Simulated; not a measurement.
Reaction (formal hydrolysis of the Si–Si bond): `FCO[SiH2][SiH3]` + H₂O → `O[SiH2]OCF` + SiH₄

Program: an electronic-structure code. Geometries: PBE0-D4/def2-TZVP. ΔE: electronic, gas phase. CCSD(T)/CBS is the MP2 limit (def2-TZVPP, def2-QZVPP) plus CCSD(T) − MP2 in def2-TZVPP, frozen cores. This one scheme is used for every species. Functionals use def2-TZVPP. B3LYP here is the variant with VWN-RPA as its local correlation; programs differ in this. One conformer a species, not always the lowest.

Q: Is it downhill or uphill in electronic energy at CCSD(T)/CBS, and by how much? (Estimate.)

A: the program gave: Downhill: ΔE = -1.18 eV.

Q: What do these levels give: PBE-D4, ωB97X-V, ωB97M-V, PBE0, B3LYP, HF/def2-TZVPP, MP2/def2-TZVPP, SCS-MP2/def2-TZVPP, CCSD(T)/def2-TZVPP, HF/def2-QZVPP, HF/CBS(def2), MP2/CBS(def2)? (An estimate is asked.)

A: Computed: PBE-D4 -0.97, ωB97X-V -1.20, ωB97M-V -1.26, PBE0 -1.08, B3LYP -1.27, HF/def2-TZVPP -1.49, MP2/def2-TZVPP -1.29, SCS-MP2/def2-TZVPP -1.34, CCSD(T)/def2-TZVPP -1.22, HF/def2-QZVPP -1.50, HF/CBS(def2) -1.50, MP2/CBS(def2) -1.26 eV.

Largest T1 diagnostic among the species: 0.013.

From PBE to PBE0 (25 % exact exchange), in def2-TZVPP and without D4, ΔE moves by −0.06 eV. In def2-TZVPP, CCSD(T) changes the Hartree–Fock value by +0.27 eV (the triples alone add +0.03 eV) and MP2 changes it by +0.20 eV.

Wall-clock times of runs on species here (3 to 12 atoms): B97M-V/def2-TZVPP single point (2 runs), 0.55 to 2 s each on 2 threads; CCSD(T)/def2-TZVPP single point (4 runs), 0.3 s to 3.6 min each on 2 to 4 threads. They ran on Arm Neoverse N1 or Arm Neoverse V1 (where recorded). Some hosts were shared, and the program was a development build.
